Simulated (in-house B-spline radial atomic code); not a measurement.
Checks on a self-consistent run for Es³⁺, [Ne] 3s2 (3p1/2)2 (3p3/2)3 3d10 4s2 4p6 4d10 4f14 5s2 5p6 5d10 5f11 6s2 6p6. Method: Dirac-Hartree-Fock, average of the jj configuration, Fermi nucleus of rms radius 5.85048 fm. Calculated with an all-electron radial atomic-structure program (B-spline basis).

| orbital | q | ε (Eh) | <1/r> | <r²> | small-component weight |
| --- | --- | --- | --- | --- | --- |
| 1s1/2 | 2 | -5131.69809 | 140.536 | 0.000211441 | 0.15144 |
| 2s1/2 | 2 | -997.74061 | 36.1864 | 0.00307057 | 0.036283 |
| 2p1/2 | 2 | -964.26412 | 36.167 | 0.00208046 | 0.036487 |
| 2p3/2 | 4 | -759.66938 | 24.8118 | 0.00323804 | 0.029828 |
| 3s1/2 | 2 | -263.12510 | 13.079 | 0.0198445 | 0.01265 |
| 3p1/2 | 2 | -248.20369 | 12.9885 | 0.0176898 | 0.012619 |
| 3p3/2 | 3 | -199.62782 | 9.95921 | 0.0238297 | 0.010638 |
| 3d3/2 | 4 | -176.00802 | 9.86632 | 0.0175854 | 0.010539 |
| 3d5/2 | 6 | -166.41925 | 9.31081 | 0.0191386 | 0.01008 |
| 4s1/2 | 2 | -73.06037 | 5.62378 | 0.089984 | 0.0047398 |
| 4p1/2 | 2 | -65.94066 | 5.51949 | 0.088783 | 0.0046473 |
| 4p3/2 | 4 | -52.43720 | 4.53972 | 0.113257 | 0.0039988 |
| 4d3/2 | 4 | -41.23797 | 4.34057 | 0.110109 | 0.0037236 |
| 4d5/2 | 6 | -38.79275 | 4.14193 | 0.11767 | 0.0035476 |
| 4f5/2 | 6 | -23.99393 | 3.90805 | 0.10557 | 0.0032077 |
| 4f7/2 | 8 | -23.28131 | 3.83091 | 0.10918 | 0.0031309 |
| 5s1/2 | 2 | -18.23682 | 2.52623 | 0.372095 | 0.0015988 |
| 5p1/2 | 2 | -15.20953 | 2.41744 | 0.396944 | 0.001501 |
| 5p3/2 | 4 | -11.74253 | 2.04484 | 0.505328 | 0.0012492 |
| 5d3/2 | 4 | -7.20941 | 1.82405 | 0.611676 | 0.0010268 |
| 5d5/2 | 6 | -6.67119 | 1.74447 | 0.657359 | 0.00096287 |
| 5f5/2 | 4.7143 | -1.64991 | 1.28352 | 1.25787 | 0.00055663 |
| 5f7/2 | 6.2857 | -1.56597 | 1.24633 | 1.33854 | 0.00052897 |
| 6s1/2 | 2 | -3.64185 | 1.05541 | 1.81617 | 0.00038891 |
| 6p1/2 | 2 | -2.63378 | 0.955838 | 2.18055 | 0.0003269 |
| 6p3/2 | 4 | -2.02487 | 0.790799 | 2.98168 | 0.00023597 |

Electron-electron repulsion V_ee = 11770.3831 hartree.

**Question.** What total energy follows from the eigenvalues?

**Answer.** The eigenvalues count the repulsion twice, so E = Σqε - V_ee = -21986.845 - 11770.383 = -33757.228 hartree; the run printed -33757.228.

**Question.** Does the Dirac virial theorem hold?

**Answer.** For a point nucleus E = -2c²Σq·w, with w the small-component weight. Here Σq·w = 0.89746 and c = 137.0360, so the ratio E/(-2c²Σq·w) is 1.001498; the finite nucleus accounts for the departure from 1.

**Question.** What diamagnetic shielding (Lamb formula) and susceptibility (Langevin formula) do the radii give?

**Answer.** σ = (α²/3)Σq<1/r> = 896.024/(3·137.036²) = 15905 ppm, and χ = -0.79199×10⁻⁶·Σq<r²> = -38.04×10⁻⁶ cm³/mol with Σq<r²> = 48.033 bohr². Both are non-relativistic formulas without the paramagnetism of open shells; for so heavy an element the full relativistic shielding is larger by tens of per cent and can be twice as large.

Timing: the calculation behind this took 2 s of wall time on one thread (processor not recorded).
